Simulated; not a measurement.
`[CH3][Ge][O][SiH3]` + `FCC(F)(F)F` → `[F][Ge][O][SiH3]` + `CC(F)(F)CF` at 400 K and 1 bar (formal exchange of groups at a Ge–C bond).

Computed with an electronic-structure code on PBE0-D4/def2-TZVP structures; ΔE is electronic, products minus reactants. CCSD(T)/CBS adds triple-zeta CCSD(T) − MP2 to the extrapolated MP2 energy (def2 sets, frozen cores). For Ge outer-core shells are correlated without core-valence functions, which leaves a few kJ/mol of doubt a bond. Scalar relativity is left out up to krypton. Each species was taken in one conformer, which may not be the lowest.

| species | CCSD(T)/CBS energy (Eh) | H − E (kJ/mol) | S (J/(mol·K)) |
| --- | --- | --- | --- |
| `[CH3][Ge][O][SiH3]` | -2482.07221 | 203.2 | 401.8 |
| `FCC(F)(F)F` | -476.47126 | 146.0 | 343.0 |
| `[F][Ge][O][SiH3]` | -2542.06230 | 110.7 | 372.4 |
| `CC(F)(F)CF` | -416.54394 | 242.9 | 360.3 |

H − E and S are ideal-gas, rigid-rotor, harmonic terms from PBE0-D4/def2-TZVP, for one conformer and one mirror image of each species. 1 Eh = 2625.50 kJ/mol, R = 8.31446 J/(mol·K).

Task: By hand: ΔE, ΔH, ΔS and ΔG.

Result: ΔE = (-2542.06230) + (-416.54394) − (-2482.07221) − (-476.47126) = -0.06277 Eh = -164.8 kJ/mol. Δ(H − E) = 110.7 + 242.9 − 203.2 − 146.0 = 4.4, so ΔH = -160.4 kJ/mol. ΔS = 372.4 + 360.3 − 401.8 − 343.0 = -12.1 J/(mol·K). ΔG = -160.4 − 400 × (-12.1)/1000 = -155.6 kJ/mol.

Task: By hand: the equilibrium constant, and the temperature at which ΔG would vanish if ΔH and ΔS stayed fixed.

Result: log₁₀ K = −ΔG/(RT ln 10) = 20.3. ΔG = 0 at ΔH/ΔS = 13256 K, far beyond where these terms or the molecules hold.

The number of gas molecules stays the same, so ΔS is small and ΔH decides. A doubt of 5 kJ/mol in ΔE shifts log₁₀ K by 0.7 here. Other conformers and mirror images would add mixing entropy, several J/(mol·K) or more a flexible species. These are equilibria of isolated gas molecules and say nothing of rates. Largest T1 diagnostic: 0.015 (customary marks: 0.02 for closed shells, 0.045 for open ones).

Wall times of runs on species here (7 to 11 atoms): PBE0-D4/def2-TZVP relaxation (4 runs), 12 to 70 s each; PBE0-D4/def2-TZVP vibrational analysis (4 runs), 63 s to 7.9 min each. They ran on 2 to 4 threads of Arm Neoverse V1 or Arm Neoverse V2 (where recorded). Some hosts were shared with other jobs. The program was a development build.
